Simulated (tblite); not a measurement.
Compound: C3H7GeNS (charge +1 and doublet state).
Atom-mapped SMILES: `[CH3:1][GeH2:2][S+:3][CH2:4][C:5]#[N:6]` (hydrogens: H7, H8, H9 on C1; H10, H11 on Ge2; H12, H13 on C4)
Bond orders are those of one Lewis drawing.

Computed with GFN2-xTB (tblite), gas phase: L-BFGS steps from a force-field or distance-geometry start until the largest atomic force falls under 0.01 eV/Å.

Step 0: E = -477.5064 eV
```
atom  x, y, z in Å  |  force x, y, z in eV/Å
C1     -1.7768    0.4972   -0.4845   -1.043   0.979  -1.134
Ge2    -1.0965   -0.8935    0.6450   -1.309  -0.268   0.930
S3      0.9941   -1.4676    0.2734    0.873  -0.934   0.199
C4      2.0127   -0.1584   -0.4509   -0.419   0.652  -0.507
C5      2.2345    0.9224    0.5009    0.381   2.191   1.567
N6      2.3941    1.7982    1.2560   -0.500  -2.696  -2.227
H7     -2.8912    0.3319   -0.5292    0.917   0.250   0.084
H8     -1.4274    0.4453   -1.5365   -0.094   0.029   0.534
H9     -1.6106    1.5272   -0.1119   -0.023  -0.538  -0.161
H10    -1.2900   -0.3956    2.1251    0.282  -0.358  -0.442
H11    -1.9568   -2.1995    0.4756    0.706   0.429   0.172
H12     2.9487   -0.5979   -0.8241   -0.065   0.036   0.424
H13     1.4609    0.1906   -1.3565    0.294   0.228   0.562
```

Question: Estimate the geometry and energy of step 1. (The exact step hangs on the optimiser's Hessian estimate; all steps are aligned on step 0, rigid shifts and turns removed.)

Answer: E = -477.3777 eV, largest force 11.038 eV/Å
```
atom  x, y, z in Å  |  force x, y, z in eV/Å
C1     -1.7917    0.5112   -0.5006   -0.357   0.345  -0.392
Ge2    -1.1152   -0.8973    0.6583   -0.952  -0.015   0.462
S3      1.0066   -1.4809    0.2763    0.673  -0.470   0.119
C4      2.0067   -0.1491   -0.4582   -0.089   0.521   0.345
C5      2.2399    0.9537    0.5233   -1.546  -8.084  -7.355
N6      2.3869    1.7596    1.2241    1.308   7.110   6.281
H7     -2.8781    0.3355   -0.5280    0.245   0.213  -0.016
H8     -1.4288    0.4458   -1.5289    0.005   0.029   0.082
H9     -1.6109    1.5195   -0.1142   -0.006  -0.182  -0.085
H10    -1.2860   -0.4007    2.1188    0.258  -0.293  -0.289
H11    -1.9468   -2.1934    0.4780    0.567   0.279   0.159
H12     2.9478   -0.5974   -0.8181   -0.158   0.162   0.443
H13     1.4650    0.1939   -1.3485    0.051   0.384   0.245
```

The energy changes by +0.1287 eV. The first-order estimate −F·Δx gives -0.4526 eV and the mean of the old and new forces, exact on a quadratic surface, +0.1874 eV. The step makes an angle of 0° with the force vector and moves no atom by more than 0.051 Å. The energy falls at the start of this step and ends higher, so the step passed the lowest point of its straight line.

What follows is the cost of the whole relaxation. The run took 0.88 s wall on Arm Neoverse V1, one thread, no GPU (shared host).
